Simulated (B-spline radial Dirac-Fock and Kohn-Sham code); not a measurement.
How the binding energies of Th⁵⁸⁺ add up

System: the Th⁵⁸⁺ ion, [Ar] 3d10 4s2 4p2; nuclear rms radius 5.7848 fm (A = 232).

Level of theory: ΔSCF Dirac-Fock with Breit, self-energy and vacuum polarisation, finite nucleus, configuration average; a radial B-spline solver. Correlation and solid-state effects are left out. Energies are counted from the vacuum level.

All terms are in eV, carry their sign (relaxation lowers the binding energy) and add up to the binding energy; ⟨r⟩ is the mean radius of the orbital in the initial state.

```
subshell  −ε (Koopmans)  relaxation    Gaunt  retardation  self-energy  vacuum polarisation  binding energy  ⟨r⟩ (bohr)
       K       113863.3      -60.45  -491.82        46.97      -312.50                75.55        113121.0       0.014
      L1        24012.2      -22.50   -60.55         4.76       -50.53                11.71         23895.1       0.058
      L2        23244.5      -27.52  -100.87         9.73        -3.95                 1.25         23123.1       0.047
      L3        19793.8      -22.55   -65.18        15.14        -4.64                -0.36         19716.2       0.057
      M1         8451.8       -4.29   -13.62         1.21       -12.33                 2.83          8425.6       0.149
      M2         8111.8       -5.24   -21.97         1.91        -1.31                 0.34          8085.6       0.140
      M3         7279.4       -4.02   -14.13         3.41        -1.33                -0.11          7263.2       0.157
      M4         6761.4       -5.67   -10.50         1.10         0.74                -0.13          6747.0       0.135
      M5         6589.8       -5.14    -7.69         1.20         0.30                -0.12          6578.4       0.140
      N1         4095.8       -0.46    -4.78         0.53        -4.16                 0.96          4087.9       0.297
    N2,3         3767.6       -0.44    -5.69         1.13        -0.46                 0.01          3762.2       0.315
```

For the deepest level, K (1s), the Breit terms make up -0.393 % of the binding energy, QED -0.209 % and orbital relaxation -0.053 %.

Going to the tabulated ground configuration of the next ion removes an electron from N2,3 (4p), computed at 3762.2 eV. NIST lists 3943 ± 6 eV as the ionisation energy of this species (theoretical), +180.84 eV from the computed value. Where a p, d or f shell is open in either ion the computed value averages over both j values and all terms, while the table refers to the lowest levels; that difference holds spin-orbit splitting (largest in heavy or highly charged ions), term energies where several electrons share open shells, and correlation, and it can reach 10 % or more.
